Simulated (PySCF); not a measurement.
## Relativistic terms along the 2-electron series

Hartree-Fock calculated with PySCF 2.14 for the closed shells 1s1/2, each ion in its own even-tempered s, p basis with a Gaussian nucleus. DC is four-component Dirac-Coulomb; Gaunt and Breit enter at first order (for levels, after relaxing the spinors in their mean field); X2C-1e keeps the bare 1/r₁₂; QED is absent.

```
   ion  E(DC) (hartree)  DC − non-relativistic (hartree)  X2C-1e − DC (hartree)  Gaunt (hartree)  Breit (hartree)
 Mg¹⁰⁺         -136.867                          -0.2565                0.01060          0.02128          0.02128
  V²¹⁺         -518.360                           -3.629                0.07738           0.1567           0.1567
 Se³²⁺        -1152.703                           -17.86                 0.2542           0.5183           0.5183
 Pd⁴⁴⁺        -2149.212                           -61.91                 0.6429            1.314            1.314
 La⁵⁵⁺        -3364.787                           -151.4                  1.261            2.562            2.562
 Er⁶⁶⁺        -4902.147                           -320.8                  2.240            4.477            4.477
 Au⁷⁷⁺        -6808.600                           -617.4                  3.752            7.271            7.271
 Pa⁸⁹⁺        -9394.226                            -1171                  6.356            11.66            11.66
Sg¹⁰⁴⁺       -13601.903                            -2434                  12.19            19.99            19.99
```

Question: With what power of Z does each term grow between Z = 23 and Z = 106?

Answer: DC − non-relativistic: 4.26; X2C-1e − DC: 3.31; Gaunt: 3.17; Breit: 3.17. One-electron relativistic terms scale as Z⁴α² at low Z and faster as Zα grows; two-electron ones (picture change, Gaunt, Breit) as Z³α².

Timing: 9 timed runs behind this took 22 to 83 s of wall time each (median 43 s), on one thread of various Arm Neoverse and Intel Xeon processors. The hosts were shared, so the times are rough.
